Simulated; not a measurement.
H$_{3}$AlCl$_{3}$N, charge +1, doublet, geometry from GFN2-xTB (such geometries of metal compounds can be far from the true shape) (a state made from the parent by changing its charge; the spin is typed, not shown lowest). Base run: MP2/6-31G*.

The program was given this input:
Input:
```yaml
crystal:
  periodic: [false, false, false]
  atoms:
    - {symbol: Al, position_ang: [0.00085012, -0.01176619, -0.01249503]}
    - {symbol: Cl, position_ang: [1.98308457, 0.46306862, 0.29745726]}
    - {symbol: Cl, position_ang: [-0.90862762, -1.04601420, 1.52177131]}
    - {symbol: Cl, position_ang: [-1.13905497, 1.47702095, -0.86977047]}
    - {symbol: N, position_ang: [0.10292687, -1.42456968, -1.51281343]}
    - {symbol: H, position_ang: [-0.82124990, -1.76912089, -1.78726367]}
    - {symbol: H, position_ang: [0.64816276, -2.24633030, -1.23791628]}
    - {symbol: H, position_ang: [0.53971378, -1.05888185, -2.36347833]}
basis:
  gaussian:
    orbitals: 6-31G*
total_charge: 1
magnetization: {spin_polarized: true, initial_magnetization: 1}
correlation: {method: mp2}
```

Each row names what was changed in the base input (with any setting that the change needs).

```tsv
change	ΔE vs base (mEh)	MP2 correlation (Eh)	basis functions	core-seconds (rough)	outcome
base	0.000	-0.58788	97	20	converged
reference functional = pbe0	[?]	-	97	8	converged
method = ccsd	[?]	[?]	97	200	converged
lower_state_search = off	0.000	-0.58788	97	2	converged
method = rpa	-89.184	-	97	30	converged
method = bccd	-	-	-	-	cut at the time limit
electrons = all	-45.098	-0.63298	97	30	converged
method = ccsd_t	-	-	-	-	cut at the time limit
electrons = outside_noble_gas	0.000	-0.58788	97	30	converged
fitting = cc-pVTZ-JKFIT (mean field), cc-pVTZ-RIFIT (correlation)	0.181	-0.58782	97	30	converged
```

### Question
Fill in the missing entries.

### Answer

- reference functional = pbe0, ΔE vs base (mEh): -21.692
- method = ccsd, ΔE vs base (mEh): -64.817
- method = ccsd, MP2 correlation (Eh): -0.61913

The program warned in this series: the state or the total is in doubt.
